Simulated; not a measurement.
Reactions of `[CH3][Ga]([CH3])[F]`.

Computed with an electronic-structure code on PBE0-D4/def2-TZVP structures; ΔE is electronic, products minus reactants. CBS: MP2 limit from def2 TZ/QZ plus the TZ coupled-cluster correction, frozen cores. This one scheme is used for every species, atoms too. Open shells (•) are unrestricted, without spin–orbit coupling. Spin–orbit coupling would lower the free atoms: a little for C, F; clearly for Ga. For Ga outer-core shells are correlated without core-valence functions, so the limit isn't a true one: a few kJ/mol of doubt a bond, and 10 to 20 or more in all where bonds break to atoms. Scalar relativity is left out up to krypton. One conformer a species, not always the lowest.

**Question.** Order these by ΔE at CCSD(T)/CBS, lowest first. (An estimate is asked.)
A. `[CH3][Ga]([CH3])[F]` + `[CH3][Ga]([CH3])[OH]` → `[CH3][Ga]([CH3])[O][Ga]([CH3])[CH3]` + H–F
B. `[CH3][Ga]([CH3])[F]` → 2 C• + F• + Ga• + 6 H•
C. `[CH3][Ga]([CH3])[F]` → `[CH2][Ga]([CH3])[F]`• + H•
D. `[CH3][Ga]([CH3])[F]` + NH₃ → `[CH3][Ga]([CH3])[NH2]` + H–F
E. `[CH3][Ga]([CH3])[F]` + `COB(O)OC` → `COB(OC)OC` + `[CH3][GaH][F]`
F. `[CH3][Ga]([CH3])[F]` + H₂S → `[CH3][Ga]([F])[SH]` + CH₄
G. `[CH3][Ga]([CH3])[F]` + H₂ → `[CH3][GaH][F]` + CH₄
H. `[CH3][Ga]([CH3])[F]` + `CCO` → `CC[O][Ga]([CH3])[F]` + CH₄

**Answer.** F (-103.4 kJ/mol), H (-76.1 kJ/mol), G (-24.5 kJ/mol), A (+27.6 kJ/mol), D (+52.7 kJ/mol), E (+97.7 kJ/mol), C (+450.8 kJ/mol), B (+3601.9 kJ/mol).

Largest T1 diagnostic: 0.013, for Ga•.

Wall times of runs on species here (2 to 19 atoms): PBE0-D4/def2-TZVP relaxation (16 runs), 0.15 s to 4.9 min each on 2 to 5 threads, plus one NVIDIA H100 GPU for 3 of the runs; PBE0-D4/def2-TZVP vibrational analysis (14 runs), 0.15 s to 3.2 min each on 2 to 4 threads, plus one NVIDIA H100 GPU for one of the runs. They ran on various AMD EPYC, Arm Neoverse and Intel Xeon processors (where recorded). Some hosts and some GPUs were shared, and the program was a development build.
